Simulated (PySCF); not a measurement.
The PySCF input:
```python
from pyscf import gto, scf, dft

mol = gto.M(
    atom='''
C    -0.15812136    0.84949158    0.00022359
C     0.97259348    1.42818972    0.01535444
Cl   -0.33990486   -0.95740851   -0.00651845
H    -1.13412407    1.30084788   -0.01044600
H     2.02567392    1.30900905    0.02779152
''',
    basis='cc-pvdz',
    spin=1,
    verbose=4,
)

mf = dft.UKS(mol)
mf.xc = 'tpss'
mf.kernel()
```

Task: What does this run give for the total energy, Mulliken (on the basis functions themselves) charges in atom order, HOMO energy, nuclear repulsion energy, number of basis functions, <S^2>?

Result: 
```json
{
  "total_energy": "-537.546516 Ha",
  "Mulliken (on the basis functions themselves) charges in atom order": "C1 -0.05, C2 0.02, Cl3 -0.11, H4 0.09, H5 0.06",
  "HOMO energy": "-6.25 eV",
  "nuclear_repulsion_energy": "80.0882 Eh",
  "number_of_basis_functions": "56",
  "<S^2>": "0.762"
}
```

These values belong to the state on which the SCF converged, which isn't shown to be the lowest.
